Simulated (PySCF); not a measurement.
Species: C₃H₁₃GeNSi.
Z-matrix (Å and degrees, PBE0-D3(BJ)/def2-SVP geometry), rows numbered from 1:
```
C 
C   1  1.5196
C   2  1.5257  1  112.81
N   3  1.4589  2  114.68  1  -178.83
Si  4  1.7387  3  118.37  2    92.17
Ge  4  1.8457  3  117.25  2   -78.43
H   1  1.1000  2  111.59  3  -179.96
H   1  1.1020  2  111.33  3    59.93
H   1  1.1021  2  111.36  3   -59.80
H   2  1.1042  1  109.92  3   121.82
H   2  1.1035  1  110.35  3  -121.86
H   3  1.1071  2  109.03  1    57.89
H   3  1.1069  2  108.92  1   -56.38
H   5  1.4930  4  108.08  3   172.95
H   5  1.5013  4  113.98  3   -66.84
H   5  1.4982  4  109.75  3    52.62
H   6  1.5362  4  107.86  3  -162.94
H   6  1.5455  4  112.60  3    76.26
H   6  1.5419  4  106.63  3   -42.82
```

Computed at PBE0/pcSseg-1 (PySCF, non-relativistic), with Q(14N) = 0.02044 b, Q(73Ge) = −0.196 b: N4, 14N (I = 1): χzz = -4.556 MHz, η = 0.376; Ge6, 73Ge (I = 9/2): χzz = -41.16 MHz, η = 0.005.

(1) Find the zero-field quadrupole resonance frequencies of 14N at N4.

(2) Find the zero-field quadrupole resonance frequencies of 73Ge at Ge6.

## Answers

(1) From ν± = (3/4)|χ|(1 ± η/3) and ν0 = |χ|η/2: ν+ 3.846 MHz, ν− 2.988 MHz, ν0 0.857 MHz (silicon-bound nitrogen).

(2) From the eigenvalues of H = χ/[4I(2I − 1)] × [3Iz² − I(I + 1) + η(Ix² − Iy²)], steps between neighbouring levels, labelled as for η = 0: ±1/2↔±3/2 1.715 MHz, ±3/2↔±5/2 3.429 MHz, ±5/2↔±7/2 5.144 MHz, ±7/2↔±9/2 6.859 MHz (germanium bonded to N and 3 H).

In a crystal, neighbours and librations shift these lines. One conformer (not necessarily the lowest) at the PBE0-D3(BJ)/def2-SVP geometry, without solvent, vibrations or thermal averaging. The calculation is non-relativistic, for germanium too. The basis is small and wasn't made for field gradients, so the couplings can be 20 % off.

Cost: the PBE0/pcSseg-1 NMR shielding run behind this (19 atoms in its input) took 32 s (wall time) on one thread of Arm Neoverse V1, with a peak memory of 1.1 GiB. The host was shared with other jobs, which can slow a run.
